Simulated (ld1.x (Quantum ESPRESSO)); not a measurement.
**francium: excitation energies, all-electron against TM**

```
Element                 : francium
Generator               : ld1.x (Quantum ESPRESSO) 7.5
Type                    : norm-conserving Troullier–Martins (Kleinman–Bylander form)
Functional              : PBE
Relativity              : scalar-relativistic
Frozen core             : [Xe] 4f14 5d10
Valence charge          : 9
Reference configuration : 6s2 6p6 6d0 7s0 7p0 (charge +1)
Partial waves           : 6s (bound): rc 1.60 bohr; 6p (bound): rc 2.40 bohr; 6d (bound, empty): rc 4.20 bohr
Local potential         : all-electron potential smoothed inside 3.75 bohr (lloc = -1)
Core correction         : Bessel-smoothed model core inside 1.40 bohr
```

Energies are relative to the spin-unpolarised reference configuration 6s2 6p6 6d0 7s0 7p0; without spin polarisation the order of configurations can differ from experiment.

```csv
valence configuration,charge,ΔE all-electron (eV),error AE − PS (meV)
6s2 6p6 6d0 7s1 7p0,0,-4.036,-470
6s2 6p6 6d0 7s0.5 7p0,+0.5,-2.502,-309
6s2 6p6 6d0 7s0 7p1,0,-2.429,-49
6s2 6p6 6d0.5 7s0.5 7p0,0,-3.069,-240
6s2 6p6 6d1 7s0 7p0,0,-2.109,-2.8
6s1 6p6 6d0 7s1 7p0,+1,29.272,-1317
```

Problem. What are ΔE and the potential's error for 6s2 6p5 6d0 7s1 7p0?

Solution. ΔE = 12.241 eV all-electron; the error (AE − PS) is -1142 meV.

Levels in the configuration 6s2 6p6 6d0 7s0.5 7p0:

```
level  all-electron (eV)  pseudo (eV)
   6s            -30.936      -31.247
   6p            -14.661      -14.945
   7s             -4.006       -3.544
```

The run behind this took 2.2 s (wall time) on one thread (processor not recorded).
